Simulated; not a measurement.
`F/C=N/[SiH2]F` + `NC[SiH3]` → `F[SiH2]NC[SiH3]` + `N=CF`  (ligand exchange at the Si–N bond)

Program: an electronic-structure code. Geometries: PBE0-D4/def2-TZVP. ΔE: electronic, gas phase. CCSD(T)/CBS adds triple-zeta CCSD(T) − MP2 to the extrapolated MP2 energy (def2 sets, frozen cores). This one scheme is used for every species. Each species was taken in one conformer, which may not be the lowest.

```tsv
species	CCSD(T)/CBS(def2) energy (Eh)
`F/C=N/[SiH2]F`	-583.28846
`NC[SiH3]`	-386.02732
`F[SiH2]NC[SiH3]`	-775.59497
`N=CF`	-193.72220
```

Task: Work out ΔE.

Result: ΔE = (-775.59497) + (-193.72220) − (-583.28846) − (-386.02732) = -0.00139 Eh = -3.6 kJ/mol.

Largest T1 diagnostic among the species: 0.013.

In def2-TZVPP, CCSD(T) changes the Hartree–Fock value by −12.1 kJ/mol (the triples alone add −0.9 kJ/mol) and MP2 changes it by −9.6 kJ/mol. The D4 term adds −7.0 kJ/mol with B3LYP and −4.0 kJ/mol with PBE0; it sums over pairs of atoms, weighted by their polarisabilities, and B3LYP, whose exchange is more repulsive, gets the larger term.

B3LYP here is the variant with VWN-RPA as its local correlation; programs differ in this.

Wall times of runs on species here (5 to 13 atoms): PBE0-D4/def2-TZVPP single point (4 runs), 0.75 to 3.2 s each on 2 to 4 threads; PBE0-D4/def2-TZVP vibrational analysis (3 runs), 18 s to 2.3 min each on 2 threads. They ran on various Arm Neoverse and Intel Xeon processors. The hosts were shared, so the times are rough. The program was a development build.
